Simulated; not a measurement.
Nd IV, 57 electrons, occupied as [Xe] 4f3. Calculated with a radial shooting solver on a logarithmic mesh with Libxc functionals: scalar-relativistic Kohn-Sham, XLYP, spin-polarised, spherical densities, finite nucleus; open shells are filled with parallel spins first (spin-orbit coupling, left out, can overturn this in heavy ions); Fermi nuclear charge, rms radius 4.9123 fm.

Normalised radial functions P(r) = r R(r), r in bohr:

r	4d up	5s up	5s down
0.00292	0.0001	0.0879	0.0868
0.003864	0.0003	0.1059	0.1046
0.005112	0.0006	0.1247	0.1232
0.00671	0.0012	0.1415	0.1398
0.008878	0.0026	0.1539	0.1520
0.01175	0.0055	0.1554	0.1536
0.01554	0.0116	0.1387	0.1370
0.0204	0.0233	0.0972	0.0961
0.02699	0.0468	0.0234	0.0231
0.03572	0.0903	-0.0779	-0.0770
0.04726	0.1659	-0.1841	-0.1818
0.06203	0.2814	-0.2478	-0.2448
0.08207	0.4452	-0.2142	-0.2115
0.1086	0.6268	-0.0458	-0.0452
0.1437	0.7475	0.2037	0.2013
0.1886	0.6871	0.3624	0.3579
0.2495	0.3333	0.2491	0.2459
0.3302	-0.2934	-0.1477	-0.1462
0.4334	-0.9406	-0.5029	-0.4969
0.5734	-1.3101	-0.4293	-0.4247
0.7587	-1.2047	0.1416	0.1384
1.004	-0.7859	0.7731	0.7637
1.318	-0.3727	0.9967	0.9917
1.743	-0.1174	0.7674	0.7727
2.307	-0.0229	0.3782	0.3871
3.052	-0.0024	0.1165	0.1218
4.006	-0.0001	0.0217	0.0233
5.301	0.0000	0.0018	0.0020

4d up: eigenvalue -147.93 eV, 1 radial node at r = 0.293 bohr, <r> = 0.703 bohr, 90 % of the charge inside 1.06 bohr. 5s up: eigenvalue -67.850 eV, 4 radial nodes at r = 0.0290, 0.115, 0.301, 0.716 bohr, <r> = 1.43 bohr, 90 % of the charge inside 2.05 bohr. 5s down: eigenvalue -66.498 eV, 4 radial nodes at r = 0.0290, 0.115, 0.301, 0.717 bohr, <r> = 1.44 bohr, 90 % of the charge inside 2.07 bohr.

Run time: the run behind this took 0.21 s (wall time) on one thread (processor not recorded).
